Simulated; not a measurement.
All-electron atom: the neodymium ion Nd3+ in [Xe] 4f3. All-electron calculation, Dirac Kohn-Sham, BP86, spin-unpolarised, spherical densities, point nucleus; open shells are shared between the two j in proportion to 2j + 1. Program: a radial shooting solver on a logarithmic mesh with Libxc functionals.

Unscreened Slater integrals over Kohn-Sham orbitals (hartree). Large and small components are both included. Empty in this configuration: 5d3/2.

F0(4f7/2,4f7/2): 0.95143
F2(4f7/2,4f7/2): 0.44554
F4(4f7/2,4f7/2): 0.27813
F6(4f7/2,4f7/2): 0.19968
F0(4f7/2,4f5/2): 0.95598
F2(4f7/2,4f5/2): 0.44780
F4(4f7/2,4f5/2): 0.27956
G2(4f7/2,4f5/2): 0.44705
G4(4f7/2,4f5/2): 0.27912
G6(4f7/2,4f5/2): 0.20041
F0(4f7/2,5p3/2): 0.63730
F2(4f7/2,5p3/2): 0.23246
G2(4f7/2,5p3/2): 0.12884
G4(4f7/2,5p3/2): 0.098640
F0(4f7/2,5p1/2): 0.66106
G4(4f7/2,5p1/2): 0.10942
F0(4f7/2,5d3/2): 0.50348
F2(4f7/2,5d3/2): 0.14571
G3(4f7/2,5d3/2): 0.061884
G5(4f7/2,5d3/2): 0.046894
F0(4f5/2,4f5/2): 0.96059
F2(4f5/2,4f5/2): 0.45011
F4(4f5/2,4f5/2): 0.28104
F0(4f5/2,5p3/2): 0.63860
F2(4f5/2,5p3/2): 0.23133
G2(4f5/2,5p3/2): 0.12689
G4(4f5/2,5p3/2): 0.097371
F0(4f5/2,5p1/2): 0.66250
G2(4f5/2,5p1/2): 0.14241
F0(4f5/2,5d3/2): 0.50415
F2(4f5/2,5d3/2): 0.14459
G1(4f5/2,5d3/2): 0.076294
G3(4f5/2,5d3/2): 0.060804
F0(5p3/2,5p3/2): 0.53956
F2(5p3/2,5p3/2): 0.29252
F0(5p3/2,5p1/2): 0.55168
G2(5p3/2,5p1/2): 0.29677
F0(5p3/2,5d3/2): 0.45526
F2(5p3/2,5d3/2): 0.22863
G1(5p3/2,5d3/2): 0.27362
G3(5p3/2,5d3/2): 0.17031
F0(5p1/2,5p1/2): 0.56500
F0(5p1/2,5d3/2): 0.46163
G1(5p1/2,5d3/2): 0.26063
F0(5d3/2,5d3/2): 0.40423
F2(5d3/2,5d3/2): 0.21506

The calculation behind this took 0.2 s on one thread (processor not recorded).
